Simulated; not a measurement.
**Molecular dynamics of AlF4, charge -1**

Input:

```yaml
crystal:
  periodic: [false, false, false]
  atoms:
    - { symbol: F, position_ang: [0.313226, -0.221344, -1.645064] }
    - { symbol: F, position_ang: [1.18411, 1.001192, 0.669701] }
    - { symbol: Al, position_ang: [-1.9e-05, 7.0e-06, -5.4e-05] }
    - { symbol: F, position_ang: [-1.518145, 0.71561, 0.190646] }
    - { symbol: F, position_ang: [0.020826, -1.495566, 0.784771] }
total_charge: -1
basis:
  gaussian: { orbitals: STO-3G }
hamiltonian:
  xc: pbe
md:
  timestep: 2.0
  n_steps: 250
  ensemble: nve
  temperature: 500.0
  initial_velocities: maxwell_boltzmann
  seed: 352251
scf:
  lower_state_search: "off"
```

Run as:

```bash
$ dft run input.yaml --threads 1 --pin off --max-ram 2048MiB --backend cpu --events-out ev --progress --plain --runs-dir out
```

It starts from a relaxed structure.

Output, in part (one step line in 3, the closing report, with atoms numbered from 0; the dipole of an ion depends on the origin):

```
md step     0: t =     0.00 fs  T =   500.0 K  F+E_penalty+E_count = -17212.67644809 eV  E_kin = 0.193890 eV  conserved = -17212.48255809 eV  (10 SCF iters)
md step     3: t =     6.00 fs  T =   377.3 K  F+E_penalty+E_count = -17212.62777488 eV  E_kin = 0.146322 eV  conserved = -17212.48145282 eV  (15 SCF iters)
md step     6: t =    12.00 fs  T =   302.8 K  F+E_penalty+E_count = -17212.59863658 eV  E_kin = 0.117418 eV  conserved = -17212.48121821 eV  (15 SCF iters)
md step     9: t =    18.00 fs  T =   341.1 K  F+E_penalty+E_count = -17212.61468116 eV  E_kin = 0.132257 eV  conserved = -17212.48242369 eV  (15 SCF iters)
md step    12: t =    24.00 fs  T =   192.6 K  F+E_penalty+E_count = -17212.55616308 eV  E_kin = 0.074700 eV  conserved = -17212.48146325 eV  (15 SCF iters)
md step    15: t =    30.00 fs  T =    95.6 K  F+E_penalty+E_count = -17212.51827587 eV  E_kin = 0.037077 eV  conserved = -17212.48119907 eV  (15 SCF iters)
md step    18: t =    36.00 fs  T =   133.8 K  F+E_penalty+E_count = -17212.53395822 eV  E_kin = 0.051903 eV  conserved = -17212.48205562 eV  (15 SCF iters)
md step    21: t =    42.00 fs  T =    83.4 K  F+E_penalty+E_count = -17212.51377487 eV  E_kin = 0.032334 eV  conserved = -17212.48144099 eV  (15 SCF iters)
md step    24: t =    48.00 fs  T =    96.4 K  F+E_penalty+E_count = -17212.51852469 eV  E_kin = 0.037373 eV  conserved = -17212.48115192 eV  (15 SCF iters)
md step    27: t =    54.00 fs  T =   245.1 K  F+E_penalty+E_count = -17212.57715905 eV  E_kin = 0.095031 eV  conserved = -17212.48212756 eV  (15 SCF iters)
md step    30: t =    60.00 fs  T =   268.6 K  F+E_penalty+E_count = -17212.58601501 eV  E_kin = 0.104142 eV  conserved = -17212.48187296 eV  (15 SCF iters)
md step    33: t =    66.00 fs  T =   262.3 K  F+E_penalty+E_count = -17212.58278573 eV  E_kin = 0.101729 eV  conserved = -17212.48105714 eV  (15 SCF iters)
md step    36: t =    72.00 fs  T =   411.9 K  F+E_penalty+E_count = -17212.64204244 eV  E_kin = 0.159738 eV  conserved = -17212.48230448 eV  (15 SCF iters)
md step    39: t =    78.00 fs  T =   408.6 K  F+E_penalty+E_count = -17212.64030451 eV  E_kin = 0.158439 eV  conserved = -17212.48186528 eV  (15 SCF iters)
md step    42: t =    84.00 fs  T =   328.4 K  F+E_penalty+E_count = -17212.60857532 eV  E_kin = 0.127330 eV  conserved = -17212.48124518 eV  (15 SCF iters)
md step    45: t =    90.00 fs  T =   355.8 K  F+E_penalty+E_count = -17212.61970684 eV  E_kin = 0.137987 eV  conserved = -17212.48171976 eV  (15 SCF iters)
md step    48: t =    96.00 fs  T =   354.5 K  F+E_penalty+E_count = -17212.61955786 eV  E_kin = 0.137462 eV  conserved = -17212.48209547 eV  (15 SCF iters)
md step    51: t =   102.00 fs  T =   244.8 K  F+E_penalty+E_count = -17212.57614853 eV  E_kin = 0.094941 eV  conserved = -17212.48120796 eV  (15 SCF iters)
md step    54: t =   108.00 fs  T =   245.9 K  F+E_penalty+E_count = -17212.57716674 eV  E_kin = 0.095341 eV  conserved = -17212.48182547 eV  (15 SCF iters)
md step    57: t =   114.00 fs  T =   210.0 K  F+E_penalty+E_count = -17212.56351194 eV  E_kin = 0.081430 eV  conserved = -17212.48208236 eV  (15 SCF iters)
md step    60: t =   120.00 fs  T =    74.2 K  F+E_penalty+E_count = -17212.50980141 eV  E_kin = 0.028790 eV  conserved = -17212.48101127 eV  (15 SCF iters)
md step    63: t =   126.00 fs  T =   113.3 K  F+E_penalty+E_count = -17212.52559325 eV  E_kin = 0.043939 eV  conserved = -17212.48165429 eV  (15 SCF iters)
md step    66: t =   132.00 fs  T =   155.9 K  F+E_penalty+E_count = -17212.54271285 eV  E_kin = 0.060445 eV  conserved = -17212.48226808 eV  (15 SCF iters)
md step    69: t =   138.00 fs  T =    46.1 K  F+E_penalty+E_count = -17212.49890223 eV  E_kin = 0.017871 eV  conserved = -17212.48103107 eV  (15 SCF iters)
md step    72: t =   144.00 fs  T =   107.4 K  F+E_penalty+E_count = -17212.52297985 eV  E_kin = 0.041638 eV  conserved = -17212.48134178 eV  (15 SCF iters)
md step    75: t =   150.00 fs  T =   262.1 K  F+E_penalty+E_count = -17212.58394932 eV  E_kin = 0.101630 eV  conserved = -17212.48231932 eV  (15 SCF iters)
md step    78: t =   156.00 fs  T =   242.9 K  F+E_penalty+E_count = -17212.57559493 eV  E_kin = 0.094180 eV  conserved = -17212.48141463 eV  (15 SCF iters)
md step    81: t =   162.00 fs  T =   289.0 K  F+E_penalty+E_count = -17212.59328429 eV  E_kin = 0.112077 eV  conserved = -17212.48120739 eV  (15 SCF iters)
md step    84: t =   168.00 fs  T =   444.1 K  F+E_penalty+E_count = -17212.65466514 eV  E_kin = 0.172196 eV  conserved = -17212.48246963 eV  (14 SCF iters)
md step    87: t =   174.00 fs  T =   398.7 K  F+E_penalty+E_count = -17212.63610034 eV  E_kin = 0.154599 eV  conserved = -17212.48150143 eV  (15 SCF iters)
md step    90: t =   180.00 fs  T =   388.6 K  F+E_penalty+E_count = -17212.63211053 eV  E_kin = 0.150683 eV  conserved = -17212.48142793 eV  (15 SCF iters)
md step    93: t =   186.00 fs  T =   438.0 K  F+E_penalty+E_count = -17212.65224812 eV  E_kin = 0.169832 eV  conserved = -17212.48241605 eV  (15 SCF iters)
md step    96: t =   192.00 fs  T =   285.3 K  F+E_penalty+E_count = -17212.59210998 eV  E_kin = 0.110637 eV  conserved = -17212.48147291 eV  (15 SCF iters)
md step    99: t =   198.00 fs  T =   176.5 K  F+E_penalty+E_count = -17212.54951216 eV  E_kin = 0.068461 eV  conserved = -17212.48105141 eV  (15 SCF iters)
md step   102: t =   204.00 fs  T =   229.4 K  F+E_penalty+E_count = -17212.57113134 eV  E_kin = 0.088950 eV  conserved = -17212.48218135 eV  (15 SCF iters)
md step   105: t =   210.00 fs  T =   142.4 K  F+E_penalty+E_count = -17212.53711776 eV  E_kin = 0.055224 eV  conserved = -17212.48189398 eV  (15 SCF iters)
md step   108: t =   216.00 fs  T =    30.3 K  F+E_penalty+E_count = -17212.49252633 eV  E_kin = 0.011749 eV  conserved = -17212.48077765 eV  (11 SCF iters)
md step   111: t =   222.00 fs  T =   157.8 K  F+E_penalty+E_count = -17212.54343715 eV  E_kin = 0.061207 eV  conserved = -17212.48223044 eV  (15 SCF iters)
md step   114: t =   228.00 fs  T =   178.3 K  F+E_penalty+E_count = -17212.55085554 eV  E_kin = 0.069127 eV  conserved = -17212.48172812 eV  (15 SCF iters)
md step   117: t =   234.00 fs  T =   174.0 K  F+E_penalty+E_count = -17212.54864552 eV  E_kin = 0.067465 eV  conserved = -17212.48118045 eV  (15 SCF iters)
md step   120: t =   240.00 fs  T =   298.9 K  F+E_penalty+E_count = -17212.59784276 eV  E_kin = 0.115907 eV  conserved = -17212.48193540 eV  (15 SCF iters)
md step   123: t =   246.00 fs  T =   346.7 K  F+E_penalty+E_count = -17212.61639235 eV  E_kin = 0.134424 eV  conserved = -17212.48196798 eV  (14 SCF iters)
md step   126: t =   252.00 fs  T =   319.1 K  F+E_penalty+E_count = -17212.60488459 eV  E_kin = 0.123728 eV  conserved = -17212.48115689 eV  (15 SCF iters)
md step   129: t =   258.00 fs  T =   414.7 K  F+E_penalty+E_count = -17212.64283380 eV  E_kin = 0.160824 eV  conserved = -17212.48200939 eV  (15 SCF iters)
md step   132: t =   264.00 fs  T =   418.5 K  F+E_penalty+E_count = -17212.64440401 eV  E_kin = 0.162286 eV  conserved = -17212.48211795 eV  (15 SCF iters)
md step   135: t =   270.00 fs  T =   297.5 K  F+E_penalty+E_count = -17212.59648417 eV  E_kin = 0.115360 eV  conserved = -17212.48112458 eV  (15 SCF iters)
md step   138: t =   276.00 fs  T =   317.8 K  F+E_penalty+E_count = -17212.60493808 eV  E_kin = 0.123227 eV  conserved = -17212.48171121 eV  (15 SCF iters)
md step   141: t =   282.00 fs  T =   320.4 K  F+E_penalty+E_count = -17212.60655204 eV  E_kin = 0.124261 eV  conserved = -17212.48229055 eV  (15 SCF iters)
md step   144: t =   288.00 fs  T =   163.2 K  F+E_penalty+E_count = -17212.54441004 eV  E_kin = 0.063267 eV  conserved = -17212.48114347 eV  (15 SCF iters)
md step   147: t =   294.00 fs  T =   133.7 K  F+E_penalty+E_count = -17212.53338635 eV  E_kin = 0.051857 eV  conserved = -17212.48152979 eV  (15 SCF iters)
md step   150: t =   300.00 fs  T =   150.9 K  F+E_penalty+E_count = -17212.54055876 eV  E_kin = 0.058517 eV  conserved = -17212.48204221 eV  (14 SCF iters)
md step   153: t =   306.00 fs  T =    63.5 K  F+E_penalty+E_count = -17212.50595919 eV  E_kin = 0.024635 eV  conserved = -17212.48132434 eV  (15 SCF iters)
md step   156: t =   312.00 fs  T =    70.1 K  F+E_penalty+E_count = -17212.50843462 eV  E_kin = 0.027178 eV  conserved = -17212.48125692 eV  (15 SCF iters)
md step   159: t =   318.00 fs  T =   173.3 K  F+E_penalty+E_count = -17212.54948691 eV  E_kin = 0.067189 eV  conserved = -17212.48229807 eV  (15 SCF iters)
md step   162: t =   324.00 fs  T =   130.7 K  F+E_penalty+E_count = -17212.53194692 eV  E_kin = 0.050692 eV  conserved = -17212.48125516 eV  (15 SCF iters)
md step   165: t =   330.00 fs  T =   206.6 K  F+E_penalty+E_count = -17212.56144998 eV  E_kin = 0.080101 eV  conserved = -17212.48134936 eV  (15 SCF iters)
md step   168: t =   336.00 fs  T =   376.5 K  F+E_penalty+E_count = -17212.62838510 eV  E_kin = 0.145981 eV  conserved = -17212.48240395 eV  (15 SCF iters)
md step   171: t =   342.00 fs  T =   345.4 K  F+E_penalty+E_count = -17212.61544715 eV  E_kin = 0.133941 eV  conserved = -17212.48150611 eV  (15 SCF iters)
md step   174: t =   348.00 fs  T =   337.0 K  F+E_penalty+E_count = -17212.61183914 eV  E_kin = 0.130675 eV  conserved = -17212.48116459 eV  (15 SCF iters)
md step   177: t =   354.00 fs  T =   450.1 K  F+E_penalty+E_count = -17212.65666533 eV  E_kin = 0.174528 eV  conserved = -17212.48213752 eV  (15 SCF iters)
md step   180: t =   360.00 fs  T =   419.5 K  F+E_penalty+E_count = -17212.64469289 eV  E_kin = 0.162686 eV  conserved = -17212.48200723 eV  (15 SCF iters)
md step   183: t =   366.00 fs  T =   302.8 K  F+E_penalty+E_count = -17212.59852926 eV  E_kin = 0.117401 eV  conserved = -17212.48112811 eV  (15 SCF iters)
md step   186: t =   372.00 fs  T =   311.7 K  F+E_penalty+E_count = -17212.60304431 eV  E_kin = 0.120862 eV  conserved = -17212.48218231 eV  (15 SCF iters)
md step   189: t =   378.00 fs  T =   205.9 K  F+E_penalty+E_count = -17212.56150858 eV  E_kin = 0.079838 eV  conserved = -17212.48167097 eV  (15 SCF iters)
md step   192: t =   384.00 fs  T =   103.8 K  F+E_penalty+E_count = -17212.52131809 eV  E_kin = 0.040251 eV  conserved = -17212.48106734 eV  (15 SCF iters)
md step   195: t =   390.00 fs  T =   162.2 K  F+E_penalty+E_count = -17212.54492669 eV  E_kin = 0.062879 eV  conserved = -17212.48204732 eV  (15 SCF iters)
md step   198: t =   396.00 fs  T =   125.3 K  F+E_penalty+E_count = -17212.53040605 eV  E_kin = 0.048602 eV  conserved = -17212.48180393 eV  (15 SCF iters)
md step   201: t =   402.00 fs  T =    58.9 K  F+E_penalty+E_count = -17212.50374236 eV  E_kin = 0.022824 eV  conserved = -17212.48091861 eV  (11 SCF iters)
md step   204: t =   408.00 fs  T =   193.4 K  F+E_penalty+E_count = -17212.55679922 eV  E_kin = 0.074989 eV  conserved = -17212.48181024 eV  (15 SCF iters)
md step   207: t =   414.00 fs  T =   293.1 K  F+E_penalty+E_count = -17212.59577621 eV  E_kin = 0.113639 eV  conserved = -17212.48213676 eV  (15 SCF iters)
md step   210: t =   420.00 fs  T =   258.5 K  F+E_penalty+E_count = -17212.58148178 eV  E_kin = 0.100222 eV  conserved = -17212.48125967 eV  (15 SCF iters)
md step   213: t =   426.00 fs  T =   327.3 K  F+E_penalty+E_count = -17212.60850225 eV  E_kin = 0.126921 eV  conserved = -17212.48158111 eV  (15 SCF iters)
md step   216: t =   432.00 fs  T =   413.2 K  F+E_penalty+E_count = -17212.64243298 eV  E_kin = 0.160231 eV  conserved = -17212.48220205 eV  (15 SCF iters)
md step   219: t =   438.00 fs  T =   366.4 K  F+E_penalty+E_count = -17212.62343331 eV  E_kin = 0.142093 eV  conserved = -17212.48134010 eV  (15 SCF iters)
md step   222: t =   444.00 fs  T =   382.7 K  F+E_penalty+E_count = -17212.63020162 eV  E_kin = 0.148408 eV  conserved = -17212.48179315 eV  (15 SCF iters)
md step   225: t =   450.00 fs  T =   364.5 K  F+E_penalty+E_count = -17212.62330756 eV  E_kin = 0.141346 eV  conserved = -17212.48196183 eV  (15 SCF iters)
md step   228: t =   456.00 fs  T =   250.8 K  F+E_penalty+E_count = -17212.57858756 eV  E_kin = 0.097249 eV  conserved = -17212.48133874 eV  (15 SCF iters)
md step   231: t =   462.00 fs  T =   221.7 K  F+E_penalty+E_count = -17212.56733488 eV  E_kin = 0.085984 eV  conserved = -17212.48135127 eV  (15 SCF iters)
md step   234: t =   468.00 fs  T =   256.1 K  F+E_penalty+E_count = -17212.58160256 eV  E_kin = 0.099304 eV  conserved = -17212.48229811 eV  (15 SCF iters)
md step   237: t =   474.00 fs  T =   118.5 K  F+E_penalty+E_count = -17212.52745435 eV  E_kin = 0.045966 eV  conserved = -17212.48148851 eV  (15 SCF iters)
md step   240: t =   480.00 fs  T =    39.5 K  F+E_penalty+E_count = -17212.49636907 eV  E_kin = 0.015316 eV  conserved = -17212.48105326 eV  (11 SCF iters)
md step   243: t =   486.00 fs  T =   131.5 K  F+E_penalty+E_count = -17212.53314025 eV  E_kin = 0.050977 eV  conserved = -17212.48216332 eV  (15 SCF iters)
md step   246: t =   492.00 fs  T =   107.5 K  F+E_penalty+E_count = -17212.52321349 eV  E_kin = 0.041672 eV  conserved = -17212.48154104 eV  (15 SCF iters)
md step   249: t =   498.00 fs  T =   104.2 K  F+E_penalty+E_count = -17212.52160854 eV  E_kin = 0.040392 eV  conserved = -17212.48121618 eV  (15 SCF iters)
md step   250: t =   500.00 fs  T =   136.6 K  F+E_penalty+E_count = -17212.53437705 eV  E_kin = 0.052951 eV  conserved = -17212.48142556 eV  (15 SCF iters)
Total energy: -17212.53438865 eV, -632.5489717081 hartree
Atom 0 at     0.258140    -0.107470    -1.665751 Å, force     0.230803    -0.194874    -0.367193 eV/Å
Atom 1 at     1.324103     0.901488     0.692824 Å, force    -1.151182    -0.350614    -0.614955 eV/Å
Atom 2 at    -0.002912     0.015755    -0.014478 Å, force     0.574767     0.277807     1.226215 eV/Å
Atom 3 at    -1.594046     0.611355     0.103996 Å, force     0.381326     0.160442     0.165187 eV/Å
Atom 4 at     0.015929    -1.427848     0.889469 Å, force    -0.035714     0.107239    -0.409254 eV/Å
Dipole moment:    -0.010357     0.018830    -0.035703 e Å
```

All steps were run. The conserved energy stayed within 0.36 meV per atom of its start (net change 0.23 meV per atom), so the integration is sound. Over the second half the temperature averaged 0.49 of the 500 K drawn at the start: a run that starts near a minimum puts about half its kinetic energy into the potential. A run of 0.5 ps of so small a system gives no equilibrium averages. Limits of this set-up: minimal basis, an anion without diffuse functions.

The same pairs are bonded in the first frame and the last. Pairs count as bonded within 1.25 times the sum of covalent radii (0.12 Å more for H–H).

Last frame:

```xyz
5
Properties=species:S:1:pos:R:3
F 0.258 -0.107 -1.666
F 1.324 0.901 0.693
Al -0.003 0.016 -0.015
F -1.594 0.611 0.104
F 0.016 -1.428 0.889
```

The run took 2.7 min on 1 thread of Arm Neoverse V2, with other jobs on the host, peak memory 0.075 GiB.
